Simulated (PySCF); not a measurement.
**Pt(CS)(CO)3: computed shieldings and shifts**

Pt(CS)(CO)3, C4O3PtS.

Geometry (Å), atoms numbered from 1 in this order:
```xyz
9

Pt    0.004   -0.009    0.004
C    -0.007   -0.005    1.931
S    -0.002   -0.007    3.475
C     1.863   -0.013   -0.694
O     2.947   -0.009   -1.041
C    -0.894    1.597   -0.749
O    -1.407    2.537   -1.136
C    -0.920   -1.612   -0.725
O    -1.452   -2.549   -1.090
```

GIAO calculations in PySCF on the PBE0-D3(BJ)/def2-SVP structure: isolated species, scalar relativity only through the core potential, equivalent atoms averaged; basis pcSseg-1 (def2-TZVP on Pt).

Task: Give the isotropic shieldings (ppm) with KT2, PBE0.

Result: 
```json
{"atoms": "S3", "environment": "sulfur bonded to C", "KT2": "146", "PBE0": "83"}
{"atoms": "O5/O7/O9", "environment": "oxygen bonded to C", "KT2": "-73.9", "PBE0": "-90.8"}
{"atoms": "C2", "environment": "carbon bonded to Pt, S", "KT2": "-116.1", "PBE0": "-157.2"}
{"atoms": "C4/C6/C8", "environment": "carbon bonded to O, Pt", "KT2": "-0.8", "PBE0": "-19.8"}
{"atoms": "HOMO–LUMO gap (eV)", "environment": "–", "KT2": "3.63", "PBE0": "5.38"}
```

Task: And the chemical shifts, against references computed in the same way?

Result: 
```tsv
atoms	nucleus, reference	KT2	PBE0
S3	33S, CS2	373	413
O5/O7/O9	17O, H2O	404.6	425.3
C2	13C, TMS	299.4	341.6
C4/C6/C8	13C, TMS	184.1	204.2
```

Task: Which part of the shielding of S3 depends on the functional?

Result: Diamagnetic: KT2 1060, PBE0 1058 ppm; paramagnetic: KT2 -914, PBE0 -975 ppm. The diamagnetic part, set mainly by inner electrons, hardly moves; the paramagnetic part goes with low-lying magnetically allowed excitations and carries the spread.

Pt is described by an effective core potential, so it has no shielding of its own here; spin–orbit effects on the atoms bonded to it, which can be large, are absent, and the values of these neighbours are rough. Unscaled 17O shifts of doubly bonded oxygen tend to come out too high, by tens of ppm or more. Experimental scales use liquid or dissolved standards, which lie at an offset from isolated H2O (liquid H2O: subtract about 36 ppm).

Wall times with 9 atoms in the input: KT2/pcSseg-1 Pt:def2-TZVP NMR shielding, 23 s; PBE0/pcSseg-1 Pt:def2-TZVP NMR shielding, 26 s. They ran on one thread of Intel Xeon 6975P-C. Each time covers all that its run computed. The hosts were shared, so the times are rough.
